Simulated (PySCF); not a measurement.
A mixed set of molecules. Computed with TDDFT B3LYP/def2-SVPD, vertical, gas phase, core orbitals frozen in the response in PySCF 2.14.0, density-fitted response routines. Geometries: GFN2-xTB; one conformer of each isolated species. Triplets are in the Tamm–Dancoff approximation.

Question: Rank by computed S1–T1 gap, lowest first.
A. `PCP1CC1`
B. `ClC[C@@H]1[C@H]2C[C@@H]12`
C. `C1CC=C(Cl)C1`
D. `FCC=C=C[SiH](Cl)Cl`

Answer: B (0.32 eV), D (0.53 eV), A (0.82 eV), C (1.91 eV).

```json
{"SMILES": "ClC[C@@H]1[C@H]2C[C@@H]12", "S1−T1 (eV)": "0.32", "S1 (eV)": "6.65", "T1 (eV)": "6.33", "S1 mainly": "H→L (98%)", "T1 mainly": "H→L (64%)", "f(S1)": "0.002"}
{"SMILES": "FCC=C=C[SiH](Cl)Cl", "S1−T1 (eV)": "0.53", "S1 (eV)": "5.06", "T1 (eV)": "4.52", "S1 mainly": "H→L (97%)", "T1 mainly": "H-1→L (62%)", "f(S1)": "0.001"}
{"SMILES": "PCP1CC1", "S1−T1 (eV)": "0.82", "S1 (eV)": "6.08", "T1 (eV)": "5.27", "S1 mainly": "H→L (94%)", "T1 mainly": "H→L+1 (76%)", "f(S1)": "0.039"}
{"SMILES": "ClC1=CCCC1", "S1−T1 (eV)": "1.91", "S1 (eV)": "6.09", "T1 (eV)": "4.19", "S1 mainly": "H→L+1 (95%)", "T1 mainly": "H→L (95%)", "f(S1)": "0.002"}
```

H and L stand for HOMO and LUMO. For `FCC=C=C[SiH](Cl)Cl`, `PCP1CC1` and `ClC1=CCCC1` the leading configurations of S1 and T1 differ. Singlets come from full response and triplets from the Tamm–Dancoff approximation.

Timing: 4 timed runs behind this (TDDFT B3LYP/def2-SVPD; inputs of 13 atoms) took 18 to 54 s of wall time each, on one thread of AMD EPYC 7R13 or Arm Neoverse V1 (where recorded). Some hosts were shared with other jobs, which can slow a run.
